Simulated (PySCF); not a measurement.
Isomers of C4H8BF. Method used: PBE0-D3(BJ)/def2-SVP geometry optimisation, gas phase in PySCF 2.14.0. Energies are electronic, without zero-point or thermal terms, for one conformer each. No frequencies were run at this level. Point groups hold within 0.08 Å.

Question: Order them by energy at this level, lowest first, and give relative energies in kJ/mol.
A. `[CH2:1]=[C:2]([CH3:3])[B:4]([CH3:5])[F:6]` with C1–C2–B4–C5 178°
B. `CB(C)/C=C\F`

Answer: A (0.0), B (169.6).

As drawn, the lower has a B–F bond, which the higher lacks.

```
     SMILES      E (Eh)  E rel (kJ/mol)  dipole (D)  point group     A, B, C (MHz)
C=C(C)B(C)F  -281.46318             0.0        1.44      near Cs  4569, 2999, 1852
CB(C)/C=C\F  -281.39858           169.6        1.27      near Cs  6223, 2228, 1674
```

Q: How do the relative energies change in single points at B3LYP/pcSseg-1 (no added dispersion term) on the same geometries?

A: 
| SMILES | PBE0-D3(BJ)/def2-SVP (kJ/mol) | B3LYP/pcSseg-1 (kJ/mol) | shift |
| --- | --- | --- | --- |
| C=C(C)B(C)F | 0.0 | 0.0 | 0.0 |
| CB(C)/C=C\F | 169.6 | 171.6 | +2.0 |

Each column counts from its own lowest isomer. The order is unchanged; the largest shift is 2.0 kJ/mol.

Wall time of the runs with 14 atoms in the input: B3LYP/pcSseg-1 NMR shielding (2 runs), 16 to 21 s each; PBE0-D3(BJ)/def2-SVP geometry optimisation (2 runs), 71 to 82 s each. They ran on one thread of Arm Neoverse N1. The times give a sense of scale, and aren't a controlled comparison. The hosts were shared with other jobs, which can slow a run.
